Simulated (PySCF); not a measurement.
Finite-field polarisability of F⁻ (fluorine, charge -1)

[Ne], closed-shell 1S. Computed with PySCF 2.14 in dyall-av3z, with no relativity, point nucleus. Frozen: 1s2. Energy changes in a uniform field (μhartree):

```csv
axis,F (au),HF,MP2,CCSD,CCSD(T)
x,0.0053,-101.937,-132.046,-123.622,-130.692
x,0.0106,-408.207,-529.026,-495.239,-523.653
```

Task: Derive α along x at CCSD(T) from the two fields.

Result: With ΔE = −αF²/2 − γF⁴/24, α = −(16 ΔE(F) − ΔE(2F))/(6F²) = 9.300 bohr³.

Task: And the mean polarisability at each level?

Result: HF 7.255, MP2 9.397, CCSD 8.797, CCSD(T) 9.300 bohr³.

The polarisability of an anion needs two sets of diffuse s and p functions; this basis lacks them, so these values show the method and not the converged property.
